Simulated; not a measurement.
Total energies of (Me2Al-mu-NCS)2 (C₆H₁₂Al₂N₂S₂) from the program at PBE0-D4/def2-TZVP, gas phase (1 Eh = 27.2114 eV = 2625.5 kJ/mol). The reference geometry is relaxed at PBE-D4/def2-SVP.

```csv
state,geometry,energy (Eh)
charge 0 singlet,reference,-1626.06172
charge 1 doublet,reference,-1625.74059
charge 1 doublet,relaxed at PBE-D4/def2-SVP,-1625.74497
free Al atom (doublet),–,-242.24894
free C atom (triplet),–,-37.80537
free N atom (quartet),–,-54.54382
free S atom (triplet),–,-397.97371
free H atom (doublet),–,-0.50104
```

Single mean-field runs in def2-TZVP are fitted with def2-universal-jkfit.

Question: Work out the vertical ionisation energy to the doublet.

Answer: E(charge 1 doublet) − E(charge 0 singlet) = -1625.74059 − (-1626.06172) = 0.32113 Eh = 8.74 eV. For comparison, −ε of the highest occupied level is 7.40 eV at this level, 1.34 eV less.

Question: How much does the charge 1 doublet relax, and what is the adiabatic ionisation energy?

Answer: Relaxation: -1625.74059 − (-1625.74497) = 0.00438 Eh = 0.12 eV. Adiabatic ionisation energy: 0.31675 Eh = 8.62 eV, without zero-point energy. 

Question: What is the binding energy per atom against free atoms?

Answer: Atoms: 2 × (-242.24894) + 6 × (-37.80537) + 2 × (-54.54382) + 2 × (-397.97371) + 12 × (-0.50104) = -1622.37764 Eh. Binding: -1622.37764 − (-1626.06172) = 3.68408 Eh = 100.25 eV, or 4.18 eV for each of 24 atoms (no zero-point energy, no counterpoise term).

Run times: 3 timed runs behind this (PBE0-D4/def2-TZVP single point; inputs of 24 atoms) took 6.5 to 11 s of wall time each, on one NVIDIA H100 GPU, with 2 threads of AMD EPYC 7R13. Launch command: `dft run in.yaml --threads 2 --pin off --events-out ev --progress --plain --max-ram 32768MiB --backend cuda --devices 0, --max-vram 18GiB`. The hosts and some GPUs were shared with other jobs. The program was a development build.
